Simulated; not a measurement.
Pb, configuration [Hg] 6p2. Calculated with a radial shooting solver on a logarithmic mesh with Libxc functionals: Dirac Kohn-Sham, PBEsol, spin-unpolarised, spherical densities, finite nucleus; open shells fill j = l - 1/2 first; Fermi nuclear charge, rms radius 5.5012 fm.

Unscreened Slater integrals over Kohn-Sham orbitals (hartree). Large and small components are both included. Empty in this configuration: 6p3/2.

F0(6p1/2,6p1/2): 0.29566
F0(6p1/2,6s1/2): 0.33180
G1(6p1/2,6s1/2): 0.20951
F0(6p1/2,5d5/2): 0.37208
G3(6p1/2,5d5/2): 0.044082
F0(6p1/2,5d3/2): 0.37375
G1(6p1/2,5d3/2): 0.050639
F0(6p1/2,6p3/2): 0.27076
G2(6p1/2,6p3/2): 0.13582
F0(6s1/2,6s1/2): 0.38700
F0(6s1/2,5d5/2): 0.46236
G2(6s1/2,5d5/2): 0.10095
F0(6s1/2,5d3/2): 0.46563
G2(6s1/2,5d3/2): 0.091538
F0(6s1/2,6p3/2): 0.29691
G1(6s1/2,6p3/2): 0.15764
F0(5d5/2,5d5/2): 0.67991
F2(5d5/2,5d5/2): 0.35225
F4(5d5/2,5d5/2): 0.23403
F0(5d5/2,5d3/2): 0.69266
F2(5d5/2,5d3/2): 0.35888
G2(5d5/2,5d3/2): 0.35826
G4(5d5/2,5d3/2): 0.23828
F0(5d5/2,6p3/2): 0.32296
F2(5d5/2,6p3/2): 0.084878
G1(5d5/2,6p3/2): 0.032149
G3(5d5/2,6p3/2): 0.026137
F0(5d3/2,5d3/2): 0.70623
F2(5d3/2,5d3/2): 0.36668
F0(5d3/2,6p3/2): 0.32404
F2(5d3/2,6p3/2): 0.081291
G1(5d3/2,6p3/2): 0.027627
G3(5d3/2,6p3/2): 0.023255
F0(6p3/2,6p3/2): 0.25162
F2(6p3/2,6p3/2): 0.13035

Cost: the calculation behind this took 0.17 s of wall time on one thread of Arm Neoverse V2. The host was shared with other jobs.
